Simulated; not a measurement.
Program: an electronic-structure code.

input.yaml

```yaml
crystal:
  periodic: [false, false, false]
  atoms:
    - { symbol: C, position_ang: [-1.598314, 0.857519, -0.768111] }
    - { symbol: O, position_ang: [-0.815199, -0.068296, -0.006978] }
    - { symbol: B, position_ang: [0.53931, -0.097271, -0.094793] }
    - { symbol: C, position_ang: [1.306591, -1.118455, 0.840536] }
    - { symbol: Cl, position_ang: [2.226834, -0.051036, 2.009123] }
    - { symbol: H, position_ang: [-0.962975, 1.478999, -1.433297] }
    - { symbol: H, position_ang: [-2.154506, 1.511546, -0.066603] }
    - { symbol: H, position_ang: [-2.32983, 0.286752, -1.374822] }
    - { symbol: H, position_ang: [1.137194, 0.648398, -0.852371] }
    - { symbol: H, position_ang: [2.065605, -1.734829, 0.320002] }
    - { symbol: H, position_ang: [0.650491, -1.770327, 1.448014] }
basis:
  gaussian: { orbitals: cc-pVDZ }
hamiltonian:
  xc: pbe
neb:
  order_check: false
  images: 7
  f_tol: 0.03
  max_iterations: 8
  max_displacement: 0.5
  optimiser: fire
  final_atoms:
    - { symbol: H, position_ang: [0.18716145, -1.18096828, 1.51568899] }
    - { symbol: H, position_ang: [1.54792258, -1.69240839, 0.45233141] }
    - { symbol: H, position_ang: [1.03871653, 0.31943087, -1.36608225] }
    - { symbol: H, position_ang: [-1.2589022, -0.20578222, -1.80906759] }
    - { symbol: H, position_ang: [-1.46900265, 0.88808931, 0.82076682] }
    - { symbol: H, position_ang: [-1.23143241, 1.77714887, -0.76630761] }
    - { symbol: Cl, position_ang: [2.09978945, 0.24018159, 1.73702037] }
    - { symbol: C, position_ang: [0.94767737, -0.82679301, 0.79151757] }
    - { symbol: B, position_ang: [0.38402354, 0.10992525, -0.36211198] }
    - { symbol: O, position_ang: [-1.24507916, -0.40053445, -0.8485153] }
    - { symbol: C, position_ang: [-0.93567352, 0.91471046, -0.14454042] }
  initial_path: idpp
```

Launched with:

```bash
$ dft run input.yaml --threads 2 --pin off --max-ram 3072MiB --backend cpu --events-out ev --progress --plain --runs-dir out
```

What happens when this is run?

The input was rejected before any iteration.

```
Error: 10 input errors — fix all and re-run
  1. invalid value for `neb.final_atoms`: atom 0 is H but atom 0 of crystal.atoms is C — the final endpoint must list the same atoms in the same order
  2. invalid value for `neb.final_atoms`: atom 1 is H but atom 1 of crystal.atoms is O — the final endpoint must list the same atoms in the same order
  3. invalid value for `neb.final_atoms`: atom 2 is H but atom 2 of crystal.atoms is B — the final endpoint must list the same atoms in the same order
  4. invalid value for `neb.final_atoms`: atom 3 is H but atom 3 of crystal.atoms is C — the final endpoint must list the same atoms in the same order
  5. invalid value for `neb.final_atoms`: atom 4 is H but atom 4 of crystal.atoms is Cl — the final endpoint must list the same atoms in the same order
  6. invalid value for `neb.final_atoms`: atom 6 is Cl but atom 6 of crystal.atoms is H — the final endpoint must list the same atoms in the same order
  7. invalid value for `neb.final_atoms`: atom 7 is C but atom 7 of crystal.atoms is H — the final endpoint must list the same atoms in the same order
  8. invalid value for `neb.final_atoms`: atom 8 is B but atom 8 of crystal.atoms is H — the final endpoint must list the same atoms in the same order
  9. invalid value for `neb.final_atoms`: atom 9 is O but atom 9 of crystal.atoms is H — the final endpoint must list the same atoms in the same order
 10. invalid value for `neb.final_atoms`: atom 10 is C but atom 10 of crystal.atoms is H — the final endpoint must list the same atoms in the same order
```

Cost: the PBE/cc-pVDZ path search behind this (11 atoms in its input) lasted 0.03 s of wall time on 2 threads of AMD EPYC 9R14 (Zen 4). The host was shared, and the program was a development build.
